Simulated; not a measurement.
Species: neutral rhenium. Configuration: [Xe] 4f14 5d5 6p2 (not the ground configuration). Method: scalar-relativistic Kohn-Sham, LDA (Slater exchange, Perdew-Zunger correlation), spin-polarised, spherical densities, point nucleus; open shells are filled with parallel spins first (spin-orbit coupling, left out, can overturn this in heavy ions); computed with a radial shooting solver on a logarithmic mesh with Libxc functionals.

Normalised radial functions P(r) = r R(r), r in bohr:

r	5p down	5d down
0.003973	0.0182	0.0002
0.006421	0.0393	0.0008
0.01046	0.0814	0.0029
0.01704	0.1534	0.0101
0.02754	0.2394	0.0317
0.04486	0.2564	0.0867
0.07308	0.0455	0.1833
0.119	-0.3250	0.2393
0.1924	-0.2147	0.0552
0.3134	0.4758	-0.3106
0.5106	0.2046	-0.2186
0.8251	-0.8733	0.4115
1.344	-0.9137	0.7930
2.19	-0.2835	0.5939
3.567	-0.0253	0.2425
5.765	-0.0004	0.0550
9.391	0.0000	0.0049
15.3	0.0000	0.0001

5p down: eigenvalue -48.401 eV, 3 radial nodes at r = 0.0777, 0.226, 0.559 bohr, <r> = 1.20 bohr, 90 % of the charge inside 1.75 bohr. 5d down (empty): eigenvalue -5.950 eV, 2 radial nodes at r = 0.207, 0.616 bohr, <r> = 1.86 bohr, 90 % of the charge inside 2.95 bohr.

Run time: the run behind this took 0.33 s (wall time) on one thread (processor not recorded).
